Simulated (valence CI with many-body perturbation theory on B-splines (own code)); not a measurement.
# Og XLVII: E2, M1 decay

Calculated by configuration interaction combined with many-body perturbation theory (CI+MBPT): four valence electrons over a frozen Dirac-Fock core [Xe] 4f14, radial functions for each j: 9 s, 9 p, 10 d, 8 f, 5 g, 3 h, 1 i, with the one-electron correlation potential Σ1 (screened to all orders), the two-electron term Σ2, the three-electron term Σ3, Breit, model QED; selected single and double excitations, second order for the rest (own B-spline code, finite nucleus).

The last digits are not significant, and no measured levels were compared; by estimate large intervals hold to a few tenths of a per cent, small ones and those within an open d or f shell to about a per cent. The list stops below the first excitations out of the core. Only levels of the ground parity were solved; by the run's estimate the other parity begins above the list, which can be wrong where configurations are misplaced. The start configuration was taken from a lighter ion of the sequence.

Lines 1 to 42 of 42 in falling wavelength, among levels below 1200100 cm⁻¹, chosen from the decays that carry over 1 % of a level's rate. Wavelengths and rates use the calculated energies. Electric multipoles are in the length gauge, E1 and E2 with the static RPA response of the core. Weak lines are less certain than strong ones. Lines between different terms over intervals too small for the method are left out, as are lines whose strength nearly cancels. The highest levels of a list are the least certain. Branching is blank where the lifetime is uncertain.

Levels are named by their leading jj configuration (3d3/2^4 stands for four electrons in 3d with j = 3/2), which in mixed levels can hold well under half, so a name can repeat and another be missing. Letters in brackets count levels of one name in rising energy.

| λ vac (nm) | Upper | Lower | Type | A (s⁻¹) | Branch % |
| --- | --- | --- | --- | --- | --- |
| 1229 | (5d3/2^3 5d5/2) J=3 | (5d3/2^3 5d5/2) J=2 | M1 | 4.58e+00 |  |
| 576.9 | (5d3/2^3 5d5/2) J=3 | (5d3/2^3 5d5/2) J=4 | M1 | 3.36e+01 |  |
| 213.6 | (5d3/2^3 5d5/2) J=2 | (5d3/2^3 5d5/2) J=1 | M1 | 9.92e+02 | 10.0 |
| 194.3 | (5d3/2^2 5d5/2^2) J=2 [d] | (5d3/2^2 5d5/2^2) J=2 [c] | M1 | 9.67e+02 | 1.1 |
| 77.79 | (5d3/2^2 5d5/2^2) J=2 [d] | (5d3/2^2 5d5/2^2) J=3 [a] | M1 | 1.14e+03 | 1.3 |
| 65.62 | (5d3/2^2 5d5/2^2) J=0 [b] | (5d3/2^2 5d5/2^2) J=1 | M1 | 1.31e+04 | 3.9 |
| 25.76 | (5d3/2^2 5d5/2^2) J=2 [a] | (5d3/2^3 5d5/2) J=3 | M1 | 5.79e+04 | 2.1 |
| 25.23 | (5d3/2^2 5d5/2^2) J=2 [a] | (5d3/2^3 5d5/2) J=2 | M1 | 4.29e+05 | 15.7 |
| 24.88 | (5d3/2^2 5d5/2^2) J=4 [a] | (5d3/2^3 5d5/2) J=3 | M1 | 1.72e+05 | 10.2 |
| 24.68 | (5d3/2^2 5d5/2^2) J=3 [a] | (5d3/2^3 5d5/2) J=3 | M1 | 9.81e+05 | 58.0 |
| 24.19 | (5d3/2^2 5d5/2^2) J=3 [a] | (5d3/2^3 5d5/2) J=2 | M1 | 6.90e+05 | 40.8 |
| 23.85 | (5d3/2^2 5d5/2^2) J=4 [a] | (5d3/2^3 5d5/2) J=4 | M1 | 1.51e+06 | 89.6 |
| 23.83 | (5d3/2^3 5d5/2) J=1 | (5d3/2^4) J=0 | M1 | 1.68e+06 | 100.0 |
| 22.97 | (5d3/2^2 5d5/2^2) J=5 | (5d3/2^3 5d5/2) J=4 | M1 | 8.03e+05 | 99.6 |
| 22.84 | (5d3/2^2 5d5/2^2) J=3 [b] | (5d3/2^3 5d5/2) J=3 | M1 | 2.46e+05 | 24.0 |
| 22.77 | (5d3/2^2 5d5/2^2) J=1 | (5d3/2^3 5d5/2) J=2 | M1 | 1.46e+06 | 99.1 |
| 22.56 | (5d3/2^2 5d5/2^2) J=2 [a] | (5d3/2^3 5d5/2) J=1 | M1 | 2.25e+06 | 82.1 |
| 22.52 | (5d3/2^2 5d5/2^2) J=4 [b] | (5d3/2^3 5d5/2) J=3 | M1 | 3.17e+05 | 95.7 |
| 22.44 | (5d3/2^2 5d5/2^2) J=0 [a] | (5d3/2^3 5d5/2) J=1 | M1 | 3.53e+06 | 100.0 |
| 22.42 | (5d3/2^2 5d5/2^2) J=3 [b] | (5d3/2^3 5d5/2) J=2 | M1 | 2.46e+04 | 2.4 |
| 22.39 | (5d3/2^2 5d5/2^2) J=6 | (5d3/2^3 5d5/2) J=4 | E2 | 2.24e+03 |  |
| 22.38 | (5d3/2^2 5d5/2^2) J=2 [b] | (5d3/2^3 5d5/2) J=3 | M1 | 1.13e+04 | 2.2 |
| 22.11 | (5d3/2^2 5d5/2^2) J=4 [b] | (5d3/2^3 5d5/2) J=2 | E2 | 5.07e+03 | 1.5 |
| 21.98 | (5d3/2^2 5d5/2^2) J=2 [b] | (5d3/2^3 5d5/2) J=2 | M1 | 4.41e+05 | 85.6 |
| 21.98 | (5d3/2^2 5d5/2^2) J=2 [b] | (5d3/2^3 5d5/2) J=2 | E2 | 7.25e+03 | 1.4 |
| 21.97 | (5d3/2^2 5d5/2^2) J=3 [b] | (5d3/2^3 5d5/2) J=4 | M1 | 7.44e+05 | 72.8 |
| 21.67 | (5d3/2^2 5d5/2^2) J=4 [b] | (5d3/2^3 5d5/2) J=4 | M1 | 5.05e+03 | 1.5 |
| 21.54 | (5d3/2^2 5d5/2^2) J=2 [b] | (5d3/2^3 5d5/2) J=4 | E2 | 6.27e+03 | 1.2 |
| 21.44 | (5d3/2^3 5d5/2) J=2 | (5d3/2^4) J=0 | E2 | 8.95e+03 | 90.0 |
| 20.73 | (5d3/2^2 5d5/2^2) J=2 [c] | (5d3/2^3 5d5/2) J=3 | M1 | 1.17e+06 | 73.5 |
| 20.39 | (5d3/2^2 5d5/2^2) J=2 [c] | (5d3/2^3 5d5/2) J=2 | M1 | 4.01e+05 | 25.2 |
| 20.15 | (5d3/2^2 5d5/2^2) J=4 [c] | (5d3/2^3 5d5/2) J=3 | M1 | 4.25e+05 | 96.7 |
| 19.93 | (5d3/2^2 5d5/2^2) J=2 [b] | (5d3/2^3 5d5/2) J=1 | M1 | 4.27e+04 | 8.3 |
| 19.47 | (5d3/2^2 5d5/2^2) J=4 [c] | (5d3/2^3 5d5/2) J=4 | E2 | 4.95e+03 | 1.1 |
| 18.74 | (5d3/2^2 5d5/2^2) J=2 [d] | (5d3/2^3 5d5/2) J=3 | M1 | 2.11e+04 | 23.5 |
| 18.74 | (5d3/2^2 5d5/2^2) J=2 [d] | (5d3/2^3 5d5/2) J=3 | E2 | 1.21e+04 | 13.5 |
| 18.45 | (5d3/2^2 5d5/2^2) J=2 [d] | (5d3/2^3 5d5/2) J=2 | M1 | 4.12e+04 | 45.9 |
| 18.45 | (5d3/2^2 5d5/2^2) J=2 [d] | (5d3/2^3 5d5/2) J=2 | E2 | 4.21e+03 | 4.7 |
| 16.99 | (5d3/2^2 5d5/2^2) J=2 [d] | (5d3/2^3 5d5/2) J=1 | M1 | 2.98e+03 | 3.3 |
| 16.90 | (5d3/2^2 5d5/2^2) J=0 [b] | (5d3/2^3 5d5/2) J=2 | E2 | 2.98e+04 | 8.8 |
| 15.66 | (5d3/2^2 5d5/2^2) J=0 [b] | (5d3/2^3 5d5/2) J=1 | M1 | 2.95e+05 | 87.3 |
| 9.918 | (5d3/2^2 5d5/2^2) J=2 [d] | (5d3/2^4) J=0 | E2 | 3.74e+03 | 4.2 |

The calculation behind this took 3.3 min of wall time on one thread of AMD EPYC 7R43 (Zen 3). The host was shared, so the time is rough.
